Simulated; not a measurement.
Input:
A basis named .json is the Basis Set Exchange file of that set.

Input:
```yaml
crystal:
  periodic: [false, false, false]
  atoms:
    - {symbol: C, position_ang: [0.02903682, -0.01529440, 0.62041104]}
    - {symbol: I, position_ang: [1.00576688, 1.53984851, -0.04432792]}
    - {symbol: I, position_ang: [-1.00905407, -1.53811707, -0.02590729]}
basis:
  gaussian:
    orbitals: def2-TZVPPD.json
    fitting: {mean_field: def2-universal-jkfit, correlation: def2-TZVPPD-RIFIT.json}
total_charge: 1
magnetization: {spin_polarized: true, initial_magnetization: 1}
correlation: {method: mp2, electrons: outside_noble_gas}
```

**Question.** Which total energy does the run end on?

**Answer.** -631.20495 Eh (RI-MP2/def2-TZVPPD). The basis has 155 functions.
